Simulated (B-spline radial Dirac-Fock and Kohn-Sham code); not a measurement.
Z = 92 (uranium), transition energy 688 keV. Calculated with a radial B-spline solver, using a Dirac-Hartree-Slater potential of the neutral atom with a Latter tail (no hole, which puts coefficients of high multipoles low close above an edge), finite nucleus with surface currents. Subshells that would emit electrons below 1 keV are left out.

Q: A pure transition shows α(K) = 0.198, L1/L2 = 6.12 and L1/L3 = 41.5. What is its multipolarity?
A. E1
B. M3
C. M4
D. E2
E. E3
F. E4
G. M2
H. M1

A: G. For comparison, α(K), L1/L2, L1/L3 are E1 0.00598, 6.48, 12.8; E2 0.0162, 1.33, 5.83; E3 0.0383, 0.677, 4.57; E4 0.0825, 0.476, 3.77; M1 0.0847, 7.97, 212; M3 0.371, 4.51, 10.1; M4 0.683, 3.52, 4.22.
